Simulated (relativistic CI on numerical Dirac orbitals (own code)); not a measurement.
Slater and spin-orbit integrals, Md⁸⁷⁺

Method of calculation: Dirac-Coulomb-Breit CI, separate exchange-only KLI orbitals for each configuration, model QED, unscaled Slater integrals (own radial code, finite nucleus).

Slater integrals F^k, G^k are unscaled and averaged over j, outside the closed core [Ne]; ζ comes from projecting the Hamiltonian with its Breit term on Σ l·s of the shell.

- 3s2 3p2: F^2(3p,3p) = 778660, ζ(3p) = 9.154e+06 cm⁻¹; <r>(3p) = 0.1219, <r^2>(3p) = 0.01739 (bohr units).
- 3s2 3p 3d: ζ(3p) = 9.1531e+06, F^2(3p,3d) = 795790, G^1(3p,3d) = 829330, G^3(3p,3d) = 556820, ζ(3d) = 1.0962e+06 cm⁻¹; <r>(3p) = 0.1219, <r^2>(3p) = 0.0174, <r>(3d) = 0.1107, <r^2>(3d) = 0.01415 (bohr units).
- 3s 3p3: F^2(3p,3p) = 778560, G^1(3s,3p) = 1.0133e+06, ζ(3p) = 9.1557e+06 cm⁻¹; <r>(3s) = 0.1195, <r^2>(3s) = 0.01649, <r>(3p) = 0.1219, <r^2>(3p) = 0.01739 (bohr units).

Averages of the first 10 configurations, taken without configuration mixing, which lowers the lowest level and can move excited configurations by several eV; other configurations of the list can lie among them:

```tsv
Configuration	Parity	States	Average energy above the lowest level (eV)
3s2 3p2	even	15	2262.6
3s2 3p 3d	odd	60	3375.0
3s 3p3	odd	40	3694.3
3s2 3d2	even	45	4500.6
3p4	even	15	5161.7
3s 3p2 3d	even	300	4791.2
3p2 3d2	even	675	7337.8
3s 3p 3d2	odd	540	5901.4
3p3 3d	odd	200	6243.1
3s2 3d 4s	even	20	8916.3
```

The run behind this took 0.76 s on one thread (processor not recorded).
